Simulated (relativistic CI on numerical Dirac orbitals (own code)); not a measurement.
## Energy levels of Pa⁴⁺

These numbers are calculated, not measured: Dirac-Coulomb-Breit CI, KLI orbitals optimised for each configuration, model QED (radiative potential, 1s self-energy scaled to tabulated hydrogen-like ionisation energies), unscaled Slater integrals (own radial code, finite nucleus).

Configurations in the expansion (outside the closed core [Rn]): 5f.

The lowest level is 5f 2F°_5/2, with 100 % of that term; Hund's rules for 5f give 2F° with J = 5/2, in agreement.

| No. | Configuration | Term | J | E (cm⁻¹) | % | Next component (%) | Landé g |
| --- | --- | --- | --- | --- | --- | --- | --- |
| 1 | 5f | 2F° | 5/2 | 0.0 | 100 |  | 0.856 |
| 2 | 5f | 2F° | 7/2 | 5500.9 | 100 |  | 1.143 |

Energies count from the lowest computed level; ° marks odd parity.

The mean weight of the leading LS term, summed over parents, in these 2 levels is 100 %, and that of the leading jj configuration (from the same eigenvectors) 100 %.

One configuration and one scale for all Slater integrals: terms of lower spin can come out thousands of cm⁻¹ low, and their order can be wrong.

The run behind this took 0.24 s of wall time on one thread (processor not recorded).
